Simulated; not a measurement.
Valence configurations of At I. Method: Dirac Kohn-Sham, BLYP, spin-unpolarised, spherical densities, point nucleus; open shells are shared between the two j in proportion to 2j + 1; computed with a radial shooting solver on a logarithmic mesh with Libxc functionals. Energies are relative to [Hg] 6p5; eigenvalues in eV.

\begin{tabular}{lrrrrrr}
valence & E (eV) & e(4f5/2) & e(4f7/2) & e(5d3/2) & e(5d5/2) & e(6p1/2) \\ \hline
[Hg] 6p5 & 0.000 & -196.97 & -190.48 & -41.474 & -37.559 & -8.707 \\
[Xe] 4f14 5d10 6s1 6p6 & 12.552 & -198.63 & -192.13 & -42.980 & -39.045 & -9.418 \\
[Xe] 4f14 5d9 6s2 6p6 & 34.190 & -203.48 & -196.98 & -46.118 & -42.055 & -9.949 \\
[Xe] 4f13 5d10 6s2 6p6 & 196.67 & -218.49 & -211.82 & -48.311 & -44.043 & -10.045 \\
\end{tabular}

NIST lists [Hg] 6p5 as the ground configuration; this level of theory agrees among the configurations tried. The energies are those of spherical spin-averaged densities, not of single terms.

Run times: 4 timed runs behind this took 0.24 to 0.25 s of wall time each, on one thread (processor not recorded).
